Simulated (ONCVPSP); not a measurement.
# thorium (Th): ONCV pseudisation with PBE, scalar-relativistic reference atom.

```json
{
 "Element": "thorium",
 "Generator": "ONCVPSP 4.0.1",
 "Type": "optimised norm-conserving Vanderbilt (ONCV)",
 "Functional": "PBE",
 "Relativity": "scalar-relativistic",
 "Frozen core": "[Xe] 4f14 5d10",
 "Valence charge": "12",
 "Reference configuration": "6s2 6p6 6d2 7s2",
 "Partial waves": "6s+7s: rc 2.35 bohr, ncon 3, nbas 7, qcut 5.4 1/bohr, 2 projectors; 6p: rc 2.65 bohr, ncon 4, nbas 7, qcut 5.9 1/bohr, 2 projectors, debl 1.5 Ha; 6d: rc 3.40 bohr, ncon 3, nbas 7, qcut 4.4 1/bohr, 2 projectors, debl 3.7 Ha; f scattering state at 0.02 Ha: rc 3.05 bohr, ncon 4, nbas 8, qcut 3.9 1/bohr, 2 projectors, debl 1.2 Ha",
 "Local potential": "polynomial inside 2.35 bohr (lpopt 5, dvloc0 2 Ha)",
 "Core correction": "none"
}
```

In the f channel the program set the typed energies aside and used -0.140, 1.060 Ha.

All-electron outer shells of the reference configuration (PBE, scalar-relativistic, ld1.x):

| shell | level (eV) | outermost node (bohr) | outermost maximum (bohr) |
| --- | --- | --- | --- |
| 6s | -45.89 | 0.81 | 1.42 |
| 6p | -23.33 | 0.93 | 1.67 |
| 7s | -4.41 | 1.82 | 3.53 |
| 6d | -3.08 | 1.13 | 2.43 |

What the tests gave:

```json
{
  "Cutoffs needed": "9.9 Ha and 12 Ha (the cutoffs (Ha) at which the residual kinetic energy of the hardest occupied pseudo-wave falls to 1 and 0.1 mHa per electron) The cutoffs count occupied waves only; projector 2 of the f channel, the hardest unoccupied one, needs 36 Ha at the loose tolerance.",
  "Ghost test": "no bound ghost flagged; GHOST(+) flagged for s at 274.5 eV",
  "Largest excitation error": "-9.0 meV (all-electron minus pseudo) for 6s2 6p6 6d3 7s1, out of 4 test configurations"
}
```

Generation and tests took about 4.3 s on one core of a shared server CPU.
